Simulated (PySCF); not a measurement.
Here is a job for PySCF.
```python
from pyscf import gto, scf, dft

mol = gto.Mole()
mol.atom = '''
    C    -0.393034    1.375284    0.225055
    C    -0.000000    0.000000    0.000000
    C     1.359760   -0.417833    0.270185
    C    -0.966725   -0.957450   -0.495240
    H     0.257210    2.045904   -0.347836
    H    -0.182466    1.656657    1.262959
    H    -1.433914    1.582096   -0.009082
    H     1.797401   -0.863043   -0.630377
    H     1.357726   -1.252290    0.980418
    H     2.002436    0.377666    0.637838
    H    -1.395098   -0.598990   -1.437979
    H    -0.568522   -1.959762   -0.628756
    H    -1.834773   -0.988237    0.172816
'''
mol.basis = '6-311g**'
mol.charge = 1
mol.spin = 0
mol.verbose = 4
mol.build()

mf = dft.RKS(mol)
mf.xc = 'bhandhlyp'
mf.kernel()
```

Problem. What does this run give for the total energy, number of basis functions, nuclear repulsion energy, HOMO-LUMO gap, Mulliken (on the basis functions themselves) charges in atom order, HOMO energy?

Solution. 
```
Property                                                                                                                                                                                Result
------------------------------------------------------------------  --------------------------------------------------------------------------------------------------------------------------
total energy                                                                                                                                                                      -157.4832 Eh
number of basis functions                                                                                                                                                                  126
nuclear repulsion energy                                                                                                                                                           128.0552 Eh
HOMO-LUMO gap                                                                                                                                                                         10.36 eV
Mulliken (on the basis functions themselves) charges in atom order  C1 -0.28, C2 0.03, C3 -0.28, C4 -0.28, H5 0.21, H6 0.21, H7 0.18, H8 0.21, H9 0.21, H10 0.18, H11 0.21, H12 0.18, H13 0.21
HOMO energy                                                                                                                                                                          -17.77 eV
```
